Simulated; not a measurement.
The numbers below are computed, except where a source is named.
Species: Md II. Configuration: [Rn] 5f13 6d1 (not the ground configuration). Code: a radial shooting solver on a logarithmic mesh with Libxc functionals. Model: scalar-relativistic Kohn-Sham, SCAN, spin-polarised, spherical densities, finite nucleus; open shells are filled with parallel spins first (spin-orbit coupling, left out, can overturn this in heavy ions); meta-GGA in the generalised Kohn-Sham scheme; Fermi nuclear charge, rms radius 5.89 fm (estimated from 0.836 A^(1/3) + 0.57 fm).

Normalised radial functions P(r) = r R(r), r in bohr:

```
   r/bohr * 6s up, o 6p up, + 5f down (the largest magnitude, 1.07, reaches the edge; | marks zero, & curves that meet)
0.0005824                             & *
0.0009413                             & *
 0.001509                             &  *
 0.002439                             &  *
 0.003941                             +o  *
 0.006319                             +o *
  0.01021                             +*o
   0.0165                           * +   o
  0.02646                        *    +   o
  0.04275                         *   |+o
   0.0691                         o   |  + *
   0.1108                        o    |     * +
    0.179                     *       |    o        +
   0.2893                          *  |    o   +
   0.4638                 +o          |              *
   0.7496   +              *          o
    1.211  *      +                   |                     o
    1.942                  * +        |                 o
    3.138                          + *|    o
    5.072                             &
    8.131                             &
```

6s up: eigenvalue -67.508 eV, 5 radial nodes at r = 0.0128, 0.0542, 0.140, 0.305, 0.650 bohr, <r> = 1.24 bohr, 90 % of the charge inside 1.77 bohr. 6p up: eigenvalue -31.846 eV, 4 radial nodes at r = 0.0524, 0.149, 0.337, 0.748 bohr, <r> = 1.60 bohr, 90 % of the charge inside 2.33 bohr. 5f down: eigenvalue -11.073 eV, 1 radial node at r = 0.363 bohr, <r> = 1.08 bohr, 90 % of the charge inside 1.76 bohr.

Timing: the run behind this took 0.36 s on one thread (processor not recorded).
